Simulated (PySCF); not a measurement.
## AtO: frontier orbitals

PBE0 at R = 1.993 Å; basis At cc-pVTZ-PP with ECP60, O cc-pVTZ; scalar-relativistic core potentials; PySCF 2.14. State: ²Π (doublet), unpaired electrons π ↑. Only the outer orbitals are listed, counted within each symmetry, core potentials removing the inner ones.

```csv
spin,orbital,occ.,ε (eV),on At (%),main shells (%)
α,5σ,1,-27.44,17,"81 O s, 13 At s"
α,6σ,1,-21.23,84,"83 At s, 13 O s"
α,3π,1,-11.50,17,"83 O p, 15 At p"
α,7σ,1,-11.26,35,"62 O p, 31 At p"
α,3π,1,-10.19,30,"70 O p, 28 At p"
α,4π,1,-7.94,86,"85 At p, 14 O p"
α,4π,1,-7.25,73,"72 At p, 27 O p"
α,8σ,0,-2.49,77,"67 At p, 25 O p"
α,9σ,0,2.72,102,99 At s
α,2δ,0,5.77,100,100 At d
β,5σ,1,-26.05,26,"71 O s, 21 At s"
β,6σ,1,-20.66,77,"75 At s, 21 O s"
β,7σ,1,-10.73,38,"57 O p, 35 At p"
β,3π,1,-9.83,38,"62 O p, 36 At p"
β,3π,1,-8.75,74,"73 At p, 25 O p"
β,4π,1,-6.99,66,"64 At p, 34 O p"
β,4π,0,-4.05,32,"68 O p, 27 At p"
β,8σ,0,-2.16,73,"62 At p, 29 O p"
β,9σ,0,2.83,102,100 At s
```

Problem. Which are the highest filled and the lowest empty level, where do they sit, and how wide is the gap?

Solution. Highest filled β 4π at -6.99 eV (in %: 64 At p, 34 O p); lowest empty β 4π at -4.05 eV (in %: 68 O p, 27 At p); the gap at PBE0 is 2.94 eV. Both belong to one degenerate shell, split only by its one-sided filling, so this is no excitation gap.

- bond order (Mayer): 1.48
- ⟨S²⟩: 0.758
- charge on At (Mulliken, basis-dependent): 0.39
- charge on At (Löwdin, basis-dependent): 0.39
- dipole moment (positive dipole means At(−)O(+)): -2.63 D
- polarisability along the bond: 49.7 bohr³
- polarisability across the bond: 30.9 bohr³

Shares are Mulliken populations and can fall outside 0 to 100 %.

Spin–orbit coupling is left out, which matters for elements this heavy, above all for dissociation energies. The state was picked by a PBE0 search and need not be the measured ground state.
